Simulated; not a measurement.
Species: Cu. Configuration: [Ar] 3d10 4s1. Method: scalar-relativistic Kohn-Sham, r2SCAN, spin-polarised, spherical densities, finite nucleus; open shells are filled with parallel spins first; meta-GGA in the generalised Kohn-Sham scheme; Fermi nuclear charge, rms radius 3.8823 fm; computed with a radial shooting solver on a logarithmic mesh with Libxc functionals.

Unscreened Slater integrals over Kohn-Sham orbitals (eV). They are taken over the spin-up orbitals.

F0(3d,3d): 24.890
F2(3d,3d): 10.952
F4(3d,3d): 6.7193
F0(3d,4s): 10.881
G2(3d,4s): 1.3639
F0(3d,3p): 28.288
F2(3d,3p): 12.915
G1(3d,3p): 15.951
G3(3d,3p): 9.5801
F0(3d,3s): 28.888
G2(3d,3s): 11.994
F0(4s,4s): 8.5043
F0(4s,3p): 11.203
G1(4s,3p): 0.47533
F0(4s,3s): 11.234
G0(4s,3s): 0.33747
F0(3p,3p): 32.833
F2(3p,3p): 16.366
F0(3p,3s): 33.611
G1(3p,3s): 22.227
F0(3s,3s): 34.461

Time and hardware: the run behind this took 0.35 s (wall time) on one thread (processor not recorded).
